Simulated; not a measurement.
Task: Pu LXXII, 23 electrons, occupied as [Ar] 3d4 6p1 (not the ground configuration). Method: Dirac Kohn-Sham, LDA (Slater exchange, Perdew-Wang correlation), spin-unpolarised, spherical densities, point nucleus; open shells fill j = l - 1/2 first; computed with a radial shooting solver on a logarithmic mesh with Libxc functionals.

Spin-orbit splittings of the eigenvalues, e(l+1/2) - e(l-1/2), with zeta = 2 splitting/(2l+1) and mean radii in bohr:

shell  occ.  splitting (eV)  zeta (eV)  <r> j=l-1/2  <r> j=l+1/2
2p        6            4305       2870      0.04390      0.05424
3p        6               ?          ?       0.1276       0.1439
3d        4           232.5      93.02       0.1228       0.1276
6p        1           112.6      75.06       0.6388       0.6725

Estimate the 3p splitting.

Result: 1107 eV (zeta = 738.0 eV).

Cost: the run behind this took 0.06 s of wall time on one thread (processor not recorded).
